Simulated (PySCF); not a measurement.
## Inner-shell spinors of the heavy atoms in HfF4(en) (SMILES [F][Hf]1([F])([F])([F])<-[NH2]CC[NH2]->1)

Geometry:
```json
{"atom": "Hf1", "x (Å)": "-1.286", "y (Å)": "-1.308", "z (Å)": "0.018"}
{"atom": "F2", "x (Å)": "-0.872", "y (Å)": "-0.911", "z (Å)": "1.898"}
{"atom": "F3", "x (Å)": "-0.914", "y (Å)": "-0.899", "z (Å)": "-1.869"}
{"atom": "N4", "x (Å)": "1.098", "y (Å)": "-0.920", "z (Å)": "0.016"}
{"atom": "C5", "x (Å)": "1.398", "y (Å)": "0.464", "z (Å)": "-0.357"}
{"atom": "C6", "x (Å)": "0.440", "y (Å)": "1.412", "z (Å)": "0.344"}
{"atom": "N7", "x (Å)": "-0.942", "y (Å)": "1.082", "z (Å)": "-0.007"}
{"atom": "H8", "x (Å)": "1.400", "y (Å)": "-1.117", "z (Å)": "0.971"}
{"atom": "H9", "x (Å)": "1.575", "y (Å)": "-1.577", "z (Å)": "-0.601"}
{"atom": "H10", "x (Å)": "2.437", "y (Å)": "0.751", "z (Å)": "-0.123"}
{"atom": "H11", "x (Å)": "1.268", "y (Å)": "0.548", "z (Å)": "-1.447"}
{"atom": "H12", "x (Å)": "0.540", "y (Å)": "1.299", "z (Å)": "1.434"}
{"atom": "H13", "x (Å)": "0.703", "y (Å)": "2.454", "z (Å)": "0.092"}
{"atom": "H14", "x (Å)": "-1.158", "y (Å)": "1.367", "z (Å)": "-0.963"}
{"atom": "H15", "x (Å)": "-1.601", "y (Å)": "1.555", "z (Å)": "0.611"}
{"atom": "F16", "x (Å)": "-3.193", "y (Å)": "-0.993", "z (Å)": "0.029"}
{"atom": "F17", "x (Å)": "-0.923", "y (Å)": "-3.208", "z (Å)": "0.016"}
```

Method: core levels at PBE0/pcSseg-1 (x2c-TZVPall-2c with s functions decontracted on Hf), gas phase, Gaussian nuclear model, PBE0-D3(BJ)/def2-SVP geometry; PySCF integrals, density fitting.

Spinor energies are not binding energies: they lack relaxation and carry the functional's self-interaction error, while the splittings of deep shells compare well with spectra.

Q: List the spinor energies −ε of Hf1 between 25 eV and 9 keV with their spin–orbit splittings (2c X2C, spin–orbit coupling included (SNSO)).

A: 
```csv
shell,−ε (eV),splitting (eV)
3s,2563.8,
3p1/2,2338.9,256.35
3p3/2,2082.5,
3d3/2,1703.3,55.57
3d5/2,1647.7,
4s,523.8,
4p1/2,431.3,58.82
4p3/2,372.5,
4d3/2,220.44,10.88
4d5/2,209.56,
5s,70.72,
5p1/2,43.88,7.70
5p3/2,36.19,
```

The PySCF run behind this (17 atoms in its input) took 23 min of wall time on one thread of Arm Neoverse N1, with a peak memory of 2.3 GiB. The host was shared with other jobs.
